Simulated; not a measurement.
All-electron atom: Rg in [Rn] 5f14 6d10 7s1 (a chosen configuration; the ground configuration is not known). Method: non-relativistic Kohn-Sham, MS2 meta-GGA, spin-polarised, spherical densities, point nucleus; open shells are filled with parallel spins first (spin-orbit coupling, left out, can overturn this in heavy ions); meta-GGA in the generalised Kohn-Sham scheme; relativity is left out, which matters for an element this heavy; computed with a radial shooting solver on a logarithmic mesh with Libxc functionals.

Normalised radial functions P(r) = r R(r), r in bohr:

```
   r/bohr * 6s down, o 6d down (the largest magnitude, 1.12, reaches the edge; | marks zero, & curves that meet)
 0.001473                             o *
 0.002439                             o *
 0.004037                             o  *
 0.006683                             o   *
  0.01115                             o  *
  0.01846                            *|o
  0.03056                        *    | o
  0.05058                         *   |   o
  0.08372                             |    o*
   0.1397                           o |  *
   0.2313                  *    o     |
   0.3828                             |     o   *
   0.6337                             |  *  o
    1.057  *          o               |
     1.75          o     *            |
    2.897                     o      *|
    4.796                           o *
    8.003                             &
    13.25                             &
```

6s down: eigenvalue -71.959 eV, 5 radial nodes at r = 0.0172, 0.0629, 0.152, 0.318, 0.655 bohr, <r> = 1.20 bohr, 90 % of the charge inside 1.69 bohr. 6d down: eigenvalue -8.593 eV, 3 radial nodes at r = 0.124, 0.312, 0.728 bohr, <r> = 1.76 bohr, 90 % of the charge inside 2.68 bohr.

Timing: the run behind this needed 0.4 s on one thread (processor not recorded).
